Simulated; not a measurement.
`CC[SiH](C)F` + `N[SiH3]` → `CCN[SiH3]` + `C[SiH2]F`  (substitution at a C–Si bond)

Gas-phase electronic energies from the program, PBE0-D4/def2-TZVP geometries. CBS: MP2 limit from def2 TZ/QZ plus the TZ coupled-cluster correction, frozen cores. This one scheme is used for every species. DFT in def2-TZVPP. B3LYP here is the variant with VWN-RPA as its local correlation; programs differ in this. HSE06 is defined as in plane-wave codes. One conformer a species, not always the lowest.

| level | ΔE (kcal/mol) | difference from CCSD(T)/CBS |
| --- | --- | --- |
| LDA (SPW92) | 15.9 | -1.0 |
| PBE-D4 | 16.6 | -0.3 |
| revPBE-D4 | 16.1 | -0.8 |
| BLYP-D4 | 15.8 | -1.1 |
| r2SCAN-D4 | 17.3 | 0.4 |
| B97M-V | 17.2 | 0.3 |
| PBE0-D4 | 16.8 | -0.1 |
| B3LYP-D4 | 16.1 | -0.8 |
| r2SCANh-D4 | 17.4 | 0.5 |
| r2SCAN0-D4 | 17.3 | 0.4 |
| HSE06-D4 | 16.8 | -0.1 |
| BHLYP-D4 | 16.1 | -0.8 |
| CAM-B3LYP-D4 | 15.9 | -1.0 |
| ωB97M-V | 17.2 | 0.3 |
| B2PLYP | 16.0 | -0.9 |
| PBE-QIDH | 16.8 | -0.1 |
| PBE | 16.2 | -0.7 |
| revPBE | 16.1 | -0.8 |
| BLYP | 15.1 | -1.8 |
| PBE0 | 16.4 | -0.5 |
| B3LYP | 15.5 | -1.4 |
| r2SCANh | 17.2 | 0.3 |
| r2SCAN0 | 17.2 | 0.3 |
| HSE06 | 16.4 | -0.5 |
| BHLYP | 15.5 | -1.4 |
| CAM-B3LYP | 15.5 | -1.4 |
| LC-ωPBE | 16.9 | 0.0 |
| RPA@PBE/def2-TZVPP | 14.9 | -2.0 |
| HF/def2-SVP | 12.1 | -4.8 |
| MP2/def2-SVP | 13.5 | -3.4 |
| CCSD/def2-SVP | 12.4 | -4.5 |
| CCSD(T)/def2-SVP | 12.3 | -4.6 |
| SCS-MP2/def2-TZVPP | 15.9 | -1.0 |
| CCSD/def2-TZVPP | 16.2 | -0.7 |
| CCSD(T)/def2-TZVPP | 16.4 | -0.5 |
| HF/def2-QZVPP | 14.1 | -2.8 |
| MP2/def2-QZVPP | 17.4 | 0.5 |
| SCS-MP2/def2-QZVPP | 16.2 | -0.7 |
| MP2/CBS(def2) | 17.7 | 0.8 |
| CCSD/CBS(def2) | 16.8 | -0.1 |
| CCSD(T)/CBS | 16.9 | 0 |

Q: What do rigid-rotor, harmonic-oscillator terms from PBE0-D4/def2-TZVP frequencies (298.15 K, 1 bar) make of the CCSD(T)/CBS value? (An estimate is asked.)

A: the program gave: ΔZPE = -0.2 kcal/mol, ΔH = +16.3 kcal/mol, ΔS = -3 J/(mol·K), ΔG = +16.5 kcal/mol.

Largest T1 diagnostic among the species: 0.010.

In def2-TZVPP, CCSD(T) changes the Hartree–Fock value by +2.1 kcal/mol (the triples alone add +0.2 kcal/mol) and MP2 changes it by +2.9 kcal/mol. Leaving LDA and LC-ωPBE aside and taking each functional with its dispersion term where it has one, the values spread over 1.6 kcal/mol, from BLYP-D4 to r2SCANh-D4.

CCSD(T)/CBS has its own doubt, a few kJ/mol and more with outer-core shells, so smaller differences from it don't rank the levels.

Wall times of runs on species here (7 to 14 atoms): LC-wPBE/def2-TZVPP single point (3 runs), 0.7 to 9.6 s each on 4 threads; BHLYP-D4/def2-TZVPP single point (4 runs), 0.7 to 11 s each on 2 to 4 threads; CCSD(T)/def2-SVP single point (4 runs), 0.3 to 14 s each on 2 to 4 threads; r2SCAN0-D4/def2-TZVPP single point (4 runs), 1.2 to 10 s each on 2 to 4 threads; PBE0-D4/def2-TZVP relaxation (4 runs), 4 s to 1.7 min each on 2 to 4 threads; PBE0-D4/def2-TZVP vibrational analysis (4 runs), 15 s to 5 min each on 2 to 4 threads. They ran on various AMD EPYC and Arm Neoverse processors. The hosts were shared, and the program was a development build.
